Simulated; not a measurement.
```yaml
crystal:
  periodic: [false, false, false]
  atoms:
    - {symbol: C, position_ang: [1.194063, -1.191929, 0.832901]}
    - {symbol: O, position_ang: [0.361827, -1.585140, -0.177560]}
    - {symbol: Ga, position_ang: [-0.735978, -0.326359, -0.940907]}
    - {symbol: F, position_ang: [-1.649510, -1.238743, -2.195250]}
    - {symbol: Ga, position_ang: [-1.091541, 2.015623, -0.445241]}
    - {symbol: H, position_ang: [2.261228, -1.416539, 0.580404]}
    - {symbol: H, position_ang: [1.140522, -0.166052, 1.157039]}
    - {symbol: H, position_ang: [1.016693, -1.843059, 1.738886]}
    - {symbol: H, position_ang: [-2.170270, 2.513270, 0.602800]}
    - {symbol: H, position_ang: [-0.202407, 3.052023, -1.205441]}
basis:
  gaussian: {orbitals: cc-pVTZ}
hamiltonian: {xc: {name: r2SCAN50}}
kpoints: {mp_grid: {grid: [2, 2, 2]}}
output: {forces: true}
```

```sh
$ dft run in.yaml --threads 2 --pin off --events-out ev --progress --plain --max-ram 32768MiB --backend cpu
```

Output, abridged:

```
Error: invalid value for `basis.gaussian`: such a run doesn't read kpoints; remove what it names
```

Question: What is wrong with this run?

Answer: The input holds a key that doesn't belong there. The input was rejected before any iteration.
